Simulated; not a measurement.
One change: `C[O][Al]([OH])[O][SiH3]` becomes `C[O][Al]([OH])[CH2]Cl`.

PBE0-D4/def2-TZVP geometries, multiplicity 1. Each molecule was computed in one conformer, which needn't be the lowest.

| property | `C[O][Al]([OH])[O][SiH3]` |
| --- | --- |
| LUMO energy (PBE0/def2-TZVPP) / eV | -0.58 |
| size of the dipole moment (PBE/def2-TZVPP) / D | 1.45 |
| LUMO energy (ωB97M-V/def2-TZVPP) / eV | 1.00 |
| HOMO–LUMO gap (PBE/def2-TZVPP) / eV | 5.21 |
| size of the dipole moment (B3LYP/def2-TZVPP) / D | 1.47 |
| HOMO energy (PBE/def2-TZVPP) / eV | -6.66 |

**Question.** Give the same properties after the change, and the shifts. (Best estimate.)

**Answer.** Computed: 
```csv
property,`C[O][Al]([OH])[CH2]Cl`,shift
LUMO energy (PBE0/def2-TZVPP) / eV,-0.44,0.14
size of the dipole moment (PBE/def2-TZVPP) / D,1.42,-0.03
LUMO energy (ωB97M-V/def2-TZVPP) / eV,1.20,0.20
HOMO–LUMO gap (PBE/def2-TZVPP) / eV,4.99,-0.22
size of the dipole moment (B3LYP/def2-TZVPP) / D,1.55,0.08
HOMO energy (PBE/def2-TZVPP) / eV,-6.31,0.35
```

With PBE0 the HOMO rises by 0.50 eV and the LUMO rises by 0.14 eV, so the gap narrows by about 0.36 eV. PBE moves the HOMO by 0.35 eV and ωB97M-V by 0.67 eV. Dipoles are sizes alone; their direction can turn.

B3LYP here is the variant with VWN-RPA as its local correlation; programs differ in this.

Positive LUMOs are unbound, so they and the gaps depend on the basis.

Wall times of runs on species here (12 to 13 atoms): PBE0-D4/def2-TZVPP single point (2 runs), 2.9 to 3.6 s each; B97M-V/def2-TZVPP single point, 4.2 s; PBE0-D4/def2-TZVP relaxation (2 runs), 20 to 46 s each; PBE0-D4/def2-TZVP vibrational analysis, 93 s. They ran on one NVIDIA H100 GPU, with 2 threads of AMD EPYC 7R13. The hosts and some GPUs were shared, so the times are rough. The program was a development build.
